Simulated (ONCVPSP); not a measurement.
B (Z = 5) ONCV: all-electron and pseudo phase curves

ONCVPSP 4.0.1 input, shortened (lines: element, Z, core and valence counts, functional; n l f; lmax; l rc ep ncon nbas qcut; lloc lpopt rc5 dvloc0; l nproj debl; icmod fcfact rcfact), PBEsol, scalar-relativistic:

```
  B 5.00    0    3  -116133      upf
    1    0    2.00
    2    0    2.00
    2    1    1.00
    1
    0    0.75    0.00    4    7   16.80
    1    3.80    0.00    4    8    3.40
    4    5    0.65    0.00
    0    2    0.70
    1    3    2.70
    0    0.00    0.00
```

The phase is arctan(r·R′/R) of the radial function R(r), unwrapped; energies in Ha, scanned from -8 to 5 Ha. A pole is an energy at which the radial function vanishes at the test radius. The pseudo phase is shifted by a multiple of π to meet the all-electron one at the reference energy, and phase errors are pseudo minus all-electron; the curves can meet again beyond the range given. Levels narrower than the energy grid can be missing from the lists of poles.

**Question.** For each channel, where are the poles, and over which energies does the pseudopotential scatter like the atom?

**Answer.**

| channel | radius (bohr) | reference energy (Ha) | poles, all-electron | poles, pseudo | unbroken range about the reference energy with phases within 0.05 rad | phase error 1 Ha above the reference energy (rad) |
| --- | --- | --- | --- | --- | --- | --- |
| s | 0.76 | -0.34 | -5.81 | -5.81 | the whole range | +0.000 |
| p | 3.85 | -0.13 | -0.06, 0.97, 2.71 | -0.04, 2.69, 4.87 | -0.2 to -0.1 | +2.199 |

Phases in the p channel:

```
E (Ha)  all-electron  pseudo
 -7.96         1.501   1.501
 -7.60         1.499   1.500
 -7.24         1.497   1.498
 -6.88         1.495   1.496
 -6.52         1.493   1.493
 -6.16         1.491   1.491
 -5.80         1.488   1.488
 -5.44         1.485   1.486
 -5.08         1.482   1.482
 -4.72         1.478   1.479
 -4.36         1.474   1.475
 -4.00         1.469   1.470
 -3.64         1.464   1.465
 -3.28         1.457   1.459
 -2.92         1.449   1.452
 -2.56         1.440   1.444
 -2.20         1.428   1.433
 -1.84         1.412   1.419
 -1.48         1.389   1.401
 -1.12         1.354   1.374
 -0.76         1.289   1.327
 -0.40         1.076   1.185
 -0.04        -1.640  -1.569
  0.32        -3.431  -1.842
  0.68        -4.558  -2.112
  1.04        -4.741  -3.144
  1.40        -4.949  -4.236
  1.76        -7.123  -4.498
  2.12        -7.712  -4.605
  2.48        -7.814  -4.673
  2.84        -7.876  -4.744
  3.20        -7.951  -4.945
  3.56        -8.180  -7.538
  3.92       -10.558  -7.749
  4.28       -10.872  -7.803
  4.64       -10.943  -7.834
  5.00       -10.982  -7.880
```

Run time: the ONCVPSP run behind this took 3.6 s of wall time on one thread (processor not recorded).
